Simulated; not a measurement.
The numbers below are computed, except where a source is named.
Problem. Coherent X-ray form factor from a spherical all-electron density. Code: a radial shooting solver on a logarithmic mesh with Libxc functionals. Model: Dirac Kohn-Sham, PBE, spin-unpolarised, spherical densities, point nucleus.

sin(theta)/lambda (1/angstrom),f0 (electrons)
0.05,73.770
0.1,73.088
0.15,71.980
0.2,70.486
0.25,68.661
0.3,66.565
0.4,61.821
0.5,56.764
0.6,51.808
0.8,43.143
1,36.452
1.25,30.119
1.5,25.161
2,18.310

The species is in the configuration that NIST lists as its ground one. Which atom or ion scatters so?

Solution. The plutonium ion Pu20+, [Xe] 4f14 5d6. Extrapolating in s^2 from the first two rows gives f0(0) = 74.0, near the electron count 74; among species with that count, the fall with angle is slower the higher Z, and the table is that of Z = 94.

The run behind this took 0.23 s on one thread (processor not recorded).
